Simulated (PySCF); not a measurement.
Al2(mu-OMe)2(OH)4 (C2H10Al2O6), SMILES [O](C)[Al]([OH])[OH].[Al]([OH])([OH])[O]C (of the two monomers; the molecule is their bridged dimer), neutral, multiplicity 1.

Coordinates come from a B3LYP-D3(BJ)/def2-SVP optimisation. The isomer is the one that the SMILES or the coordinates give; other isomers of the formula were not compared. The values are those of a single conformer.

The numbers are results of r2SCAN/def2-SVP (PySCF), not measurements.

Isolated molecule, no solvent.

```json
{
  "total_energy": "-1017.96104 hartree",
  "point_group": "Ci",
  "highest_occupied_level": "-6.76 eV",
  "lowest_empty_level": "0.04 eV",
  "orbital_gap": "6.80 eV",
  "dipole_moment": "0.00 D",
  "quadrupole, principal values (traceless, Buckingham form, about the centre of nuclear charge)": "-10.42, -2.37, 12.80 D·Å",
  "mean_static_polarisability": "73.0 bohr³ (10.82 Å³)",
  "polarisability_principal_values": "67.1, 73.6, 78.3 bohr³"
}
```
